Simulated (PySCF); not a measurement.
Geometries of 2 isomers of C8H5NO, from PySCF 2.14.0, PBE0-D3(BJ)/def2-SVP geometry optimisation, gas phase. One conformer each, no zero-point energy, no frequencies.

Task: Which is lower in electronic energy at this level?
A.
```xyz
15
angstrom
N      4.108    0.206    0.614
C      2.964    0.194    0.427
C      1.551    0.179    0.193
C      0.859    1.389    0.010
C     -0.507    1.370   -0.220
C     -1.194    0.150   -0.269
C     -2.655    0.140   -0.520
O     -3.314    1.131   -0.700
C     -0.504   -1.051   -0.084
C      0.866   -1.044    0.146
H      1.407    2.333    0.050
H     -1.074    2.291   -0.367
H     -3.120   -0.879   -0.534
H     -1.048   -1.999   -0.123
H      1.415   -1.976    0.289
```
B.
```xyz
15
angstrom
N      3.335    1.523    1.169
C      2.736    0.708    0.605
C      2.003   -0.352   -0.126
O      2.627   -1.239   -0.656
C      0.531   -0.231   -0.140
C     -0.202   -1.211   -0.825
C     -1.587   -1.135   -0.863
C     -2.246   -0.084   -0.218
C     -1.520    0.891    0.465
C     -0.131    0.820    0.506
H      0.343   -2.018   -1.319
H     -2.162   -1.895   -1.397
H     -3.336   -0.027   -0.249
H     -2.039    1.710    0.968
H      0.445    1.582    1.040
```

Result: A. That is `N#Cc1ccc(C=O)cc1` (4-formylbenzonitrile), 3.5 kcal/mol below the other.

```
          SMILES                                         atoms numbered as above      E (Eh)  relative (kcal/mol)  relative (kJ/mol)  dipole (D)
N#Cc1ccc(C=O)cc1  [N:1]#[C:2][c:3]1[cH:4][cH:5][c:6]([CH:7]=[O:8])[cH:9][cH:10]1  -437.00158                  0.0                0.0        2.46
N#CC(=O)c1ccccc1  [N:1]#[C:2][C:3](=[O:4])[c:5]1[cH:6][cH:7][cH:8][cH:9][cH:10]1  -436.99608                  3.5               14.5        4.81
```

Of two timed runs behind this (PBE0-D3(BJ)/def2-SVP geometry optimisation; inputs of 15 atoms), the shorter needed 42 s of wall time and the longer 65 s, on one thread (processor not recorded).
